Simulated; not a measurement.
A geometry optimisation was started from the structure below. C2H10OSi2 (intended: SMILES OCC([SiH3])[SiH3]), H9 moved onto Si5.

```xyz
15

O      1.5570    -1.1684     1.3757
C      0.4151    -0.3738     1.2065
C     -0.1216    -0.5242    -0.2197
Si     1.1001     0.1334    -1.4847
Si    -1.7390     0.4037    -0.4146
H      1.8631    -1.0161     2.3074
H      0.6619     0.6929     1.4123
H     -0.3647    -0.7025     1.9302
H     -1.1423    -0.2961     0.7322
H      1.3538     1.5592    -1.2289
H      0.5446    -0.0315    -2.8363
H      2.3626    -0.6136    -1.3854
H     -2.7239    -0.1238     0.5413
H     -1.5205     1.8342    -0.1525
H     -2.2461     0.2265    -1.7834
```
Charge 0, spin multiplicity 1.

Calculation: PBE0/def2-TZVP, restricted.

After 21 energy evaluations the energy has fallen by 5.41 eV and the intended bonds are there. Against the start: No longer counted as bonds: Si5–H9 (1.47 → 2.43 Å). Newly counted as bonds: C3–H9 (1.41 → 1.10 Å). The end point (C1): minimum.

Final geometry:
```xyz
15

O      1.5754    -0.9133     1.3897
C      0.3184    -0.2622     1.3198
C     -0.2226    -0.4243    -0.0894
Si     1.0797     0.0648    -1.3679
Si    -1.8110     0.5420    -0.3585
H      1.9747    -0.7321     2.2441
H      0.4278     0.8066     1.5554
H     -0.3787    -0.6930     2.0516
H     -0.4638    -1.4814    -0.2616
H      1.7528     1.3149    -0.9240
H      0.4026     0.3427    -2.6670
H      2.0905    -0.9958    -1.6006
H     -2.7567     0.3268     0.7731
H     -1.5241     2.0003    -0.4464
H     -2.4648     0.1039    -1.6181
```

Bonds are judged by distance (1.2 times the sum of covalent radii, 1.32 for bridging hydrogen, 1.5 where pieces are held stiffly; atoms across a flat four-ring of two O, N, S or halogen bridges, and doubly bridged s-block atoms, are not joined).
